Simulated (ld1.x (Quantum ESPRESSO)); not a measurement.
mendelevium: excitation energies, all-electron against TM

Md (Z = 101), norm-conserving Troullier–Martins (Kleinman–Bylander form), made with ld1.x (Quantum ESPRESSO) 7.5 (PBE, scalar-relativistic). Core [Xe] 4f14 5d10, reference 5f13 6s2 6p6 6d0 7s2 7p0. Waves: 6s (bound): rc 1.70 bohr; 6d (bound, empty): rc 2.70 bohr; 5f (bound): rc 1.25 bohr; 6p (bound): rc 1.95 bohr. Local part: the p channel. Core correction: none.

Occupied shells without a wave of their own: 7s. They enter only through the test configuration that unscreens the potential.

Energies are relative to the spin-unpolarised reference configuration 5f13 6s2 6p6 6d0 7s2 7p0; without spin polarisation the order of configurations can differ from experiment. Not all tests gave a result: 1 of 7 tests not solved or not reliable. Left out of the table: 5f13 6s2 6p6 6d0 7s0 7p2 (solver errors, printed error -9.5 eV).

| valence configuration | charge | ΔE all-electron (eV) | error AE − PS (meV) |
| --- | --- | --- | --- |
| 5f13 6s2 6p6 6d0 7s1 7p0 | +1 | 6.809 | -686 |
| 5f13 6s2 6p6 6d0 7s0 7p0 | +2 | 19.594 | -1801 |
| 5f12 6s2 6p6 6d0 7s0 7p0 | +3 | 47.549 | -2756 |
| 5f13 6s1 6p6 6d0 7s2 7p0 | +1 | 67.928 | -32 |
| 5f13 6s2 6p6 6d0 7s1.5 7p0 | +0.5 | 2.705 | -295 |
| 5f13 6s2 6p6 6d0.5 7s1.5 7p0 | 0 | 1.852 | -252 |

Levels in the configuration 5f13 6s2 6p6 6d0 7s0 7p0:

| level | all-electron (eV) | pseudo (eV) |
| --- | --- | --- |
| 5f | -20.321 | -21.258 |
| 6s | -77.051 | -77.957 |
| 6p | -40.202 | -41.019 |

These tests converged, but a pseudo level misses the all-electron one widely, so the file describes the atom poorly there or has found another state: 5f12 6s2 6p6 6d0 7s0 7p0: empty 7p by 12.1 eV. The 7s level has no wave, so the channel is fitted at the deeper level alone: the likely source of the large errors.

The potential misses its own reference levels by up to 0.5 eV.

The run behind this needed 3.7 s on one thread (processor not recorded).
